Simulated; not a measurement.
Consider the ligand exchange at a Zn–C bond: `[ZnH][C]1=C[SiH2]1` + `BNC` → `B[N](C)[ZnH]` + `C1=C[SiH2]1`.

Isolated molecules relaxed with PBE0-D4/def2-TZVP; ΔE leaves out vibrations. CCSD(T)/CBS adds triple-zeta CCSD(T) − MP2 to the extrapolated MP2 energy (def2 sets, frozen cores). Functionals use def2-TZVPP. B3LYP here is the variant with VWN-RPA as its local correlation; programs differ in this. Scalar relativity is left out up to krypton.

Is it downhill or uphill in electronic energy at CCSD(T)/CBS, and by how much? (Estimate.)

Computed: Nearly level: ΔE = -2.1 kJ/mol.

What do these levels give: PBE-D4, r2SCAN-D4, ωB97X-V, ωB97M-V, B2PLYP, PBE, B3LYP, HF/def2-TZVPP, SCS-MP2/def2-TZVPP, MP2/def2-QZVPP, SCS-MP2/def2-QZVPP, CCSD/CBS(def2)? (Best estimate.)

The calculation gave: PBE-D4 3.7, r2SCAN-D4 -0.7, ωB97X-V -1.1, ωB97M-V 0.3, B2PLYP 0.5, PBE 4.7, B3LYP 3.4, HF/def2-TZVPP 0.5, SCS-MP2/def2-TZVPP -2.8, MP2/def2-QZVPP -1.8, SCS-MP2/def2-QZVPP -2.9, CCSD/CBS(def2) -2.3 kJ/mol.

Largest T1 diagnostic among the species: 0.016.

Wall times of runs on species here (7 to 10 atoms): PBE-D4/def2-TZVPP single point (4 runs), 0.9 to 2.4 s each; PBE0-D4/def2-TZVP vibrational analysis (2 runs), 27 to 28 s each. They ran on 2 to 4 threads of various AMD EPYC, Arm Neoverse and Intel Xeon processors. The hosts were shared with other jobs. The program was a development build.
